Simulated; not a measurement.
Consider the redistribution: `O[Si](O)(F)[SiH3]` + `CB(F)[SiH2]F` → `O[Si](O)(F)[SiH2]F` + `CB(F)[SiH3]`.

Gas-phase electronic energies from the program, PBE0-D4/def2-TZVP geometries. CCSD(T)/CBS adds triple-zeta CCSD(T) − MP2 to the extrapolated MP2 energy (def2 sets, frozen cores). DFT in def2-TZVPP. One conformer a species, not always the lowest.

(1) Is it downhill or uphill in electronic energy at CCSD(T)/CBS, and by how much? (Best estimate.)

(2) What do these levels give: B2PLYP, MP2/def2-TZVPP, CCSD/def2-TZVPP, CCSD(T)/def2-TZVPP, SCS-MP2/def2-QZVPP, HF/CBS(def2)? (Best estimate.)

Largest T1 diagnostic among the species: 0.013.

## Answers

(1) The calculation gave: Uphill: ΔE = +6.7 kJ/mol.

(2) The calculation gave: B2PLYP 6.6, MP2/def2-TZVPP 6.9, CCSD/def2-TZVPP 6.8, CCSD(T)/def2-TZVPP 6.9, SCS-MP2/def2-QZVPP 6.4, HF/CBS(def2) 5.8 kJ/mol.

Wall-clock times of runs on species here: PBE0-D4/def2-TZVP vibrational analysis (3 runs), 1.9 to 4.1 min each. They ran on 2 to 4 threads of AMD EPYC 7R43 (where recorded). Some shared hosts; development build.
